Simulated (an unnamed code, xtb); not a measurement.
## C5H5FOS: 7 structures ranked

7 gas-phase structures of C5H5FOS, from a drawn sample of its isomers (lower ones may exist). Each was relaxed with GFN2-xTB; where two conformers were screened, the lower at r2SCAN-D4/def2-SVP is listed:

A. `Oc1cc(CF)cs1`, a singlet
B. `Fc1ccc(CS)o1`, a singlet
C. `FCOc1cccs1`, a singlet
D. `CSc1occc1F`, a singlet
E. `O=C[C@@H]1C=C(F)SC1`, a singlet
F. `CC1=C[C@H](F)OC1=S`, a singlet
G. `O=C1CS/C(=C/F)C1`, a singlet

Make a reasoned guess at their ranking by r2SCAN-D4/def2-SVP single-point energy.

Calculated order at r2SCAN-D4/def2-SVP: F (0.0), A (24.0), C (34.2), B (38.5), G (40.4), E (71.1), D (73.1) kJ/mol. Less than 1 kcal/mol parts B and G; E and D, so the order within those pairs means little.

Energies above the lowest of each column, in kJ/mol; the last columns are at B3LYP-D3(BJ)/def2-SVP geometries and were run for some of them only (a dash: not run or not comparable):

```csv
structure,GFN2-xTB,HF/STO-3G,r2SCAN-D4/def2-SVP,B3LYP-D3(BJ)/def2-SVP,CCSD(T)/def2-SVP + ΔMP2/def2-TZVPP
F,7.5,27.5,0.0,0.0,0.0
A,7.8,42.2,24.0,24.5,9.8
C,15.9,16.9,34.2,29.7,21.3
B,0.0,9.1,38.5,31.1,40.4
G,43.5,14.8,40.4,31.3,29.7
E,86.4,34.8,71.1,–,–
D,24.3,0.0,73.1,–,–
```

CCSD(T)/def2-SVP + ΔMP2/def2-TZVPP puts F lowest of those it was run on; GFN2-xTB picks B, HF/STO-3G picks D. CCSD(T)/def2-SVP + ΔMP2/def2-TZVPP orders those it was run on as F (0.0), A (9.8), C (21.3), G (29.7), B (40.4) kJ/mol. Some further structures that were screened fall inside this span and aren't listed. Flexible structures stand in one conformer each, not always the lowest. Frequencies (GFN2-xTB) were run for A, B, C, F, G alone. The ΔMP2 step shifts differences by up to 23.5 kJ/mol, which makes them less sure. ΔMP2 is the change of the MP2 energy from the smaller to the larger basis.

Over these structures GFN2-xTB departs from r2SCAN-D4/def2-SVP by 19.1 kJ/mol on average once a common shift is removed. The r2SCAN-D4/def2-SVP energy: about 1.9 s on a shared host (unnamed code).

Hardware for the timed runs behind this: 4 threads of Arm Neoverse V1. The machines were shared, and the unnamed code was a development build.
